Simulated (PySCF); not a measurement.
F$_{2}$Ga (SMILES [F][Ga+][F]), charge +1, singlet, geometry from GFN2-xTB (such geometries of metal compounds can be far from the true shape).

Input for PySCF:
```python
from pyscf import gto, scf, dft

mol = gto.Mole()
mol.atom = '''
    Ga    0.00000000    0.00000000    0.00000000
    F    -0.00000000   -0.00000000   -1.76055987
    F     0.00000000    0.00000000    1.76055987
'''
mol.basis = '6-311g**'
mol.charge = 1
mol.verbose = 4
mol.build()

mf = dft.RKS(mol)
mf.xc = 'b3lyp5'
mf.grids.atom_grid = (99, 590)
mf.grids.prune = None
mf.kernel()
```

Problem. What does this run give for the nuclear repulsion energy, Mulliken (on the basis functions themselves) charges in atom order, HOMO-LUMO gap?

Solution. 
The nuclear repulsion energy is 179.8931 Eh, the Mulliken (on the basis functions themselves) charges in atom order is Ga1 1.53, F2 -0.26, F3 -0.26 and the HOMO-LUMO gap comes out as 6.62 eV.
